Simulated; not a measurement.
Consider the redistribution: `C1O[AsH][SiH2]1` + `O[B]([AlH2])CCl` → `O[SiH]1CO[AsH]1` + `[AlH2][BH]CCl`.

Program: an electronic-structure code. Geometries: PBE0-D4/def2-TZVP. ΔE: electronic, gas phase. CCSD(T)/CBS adds triple-zeta CCSD(T) − MP2 to the extrapolated MP2 energy (def2 sets, frozen cores). DFT in def2-TZVPP. B3LYP here is the variant with VWN-RPA as its local correlation; programs differ in this. For As outer-core shells are correlated without core-valence functions, which leaves a few kJ/mol of doubt a bond. Scalar relativity is left out up to krypton. Each species was taken in one conformer, which may not be the lowest. Close contacts that the SMILES don't draw, and that count in the energies: Cl···Al 2.60 Å in `O[B]([AlH2])CCl`; Cl···B 2.18 Å in `[AlH2][BH]CCl`.

```json
{"level": "PBE-D4", "ΔE (kcal/mol)": "16.1"}
{"level": "B3LYP-D4", "ΔE (kcal/mol)": "15.3"}
{"level": "ωB97X-V", "ΔE (kcal/mol)": "16.0"}
{"level": "ωB97M-V", "ΔE (kcal/mol)": "15.9"}
{"level": "r2SCAN", "ΔE (kcal/mol)": "15.2"}
{"level": "PBE0", "ΔE (kcal/mol)": "15.8"}
{"level": "CCSD(T)/def2-TZVPP", "ΔE (kcal/mol)": "15.4"}
{"level": "MP2/def2-QZVPP", "ΔE (kcal/mol)": "13.4"}
```

Question: What does CCSD(T)/CBS give? (Best estimate.)

Answer: Computed: +14.7 kcal/mol. The listed levels differ from it by 1.4, 0.6, 1.3, 1.2, 0.5, 1.1, 0.7, -1.3 kcal/mol.

Largest T1 diagnostic among the species: 0.013.

CCSD(T)/CBS has its own doubt, a few kJ/mol and more with outer-core shells, so smaller differences from it don't rank the levels.

Wall times of runs on species here (9 to 10 atoms): PBE-D4/def2-TZVPP single point (4 runs), 1.8 to 3.6 s each; wB97X-V/def2-TZVPP single point (4 runs), 5.5 to 13 s each; MP2/def2-QZVPP single point (4 runs), 15 to 33 s each; PBE0-D4/def2-TZVP vibrational analysis (2 runs), 2.5 to 2.7 min each. They ran on 2 to 4 threads of various Arm Neoverse and Intel Xeon processors. The hosts were shared, so the times are rough. The program was a development build.
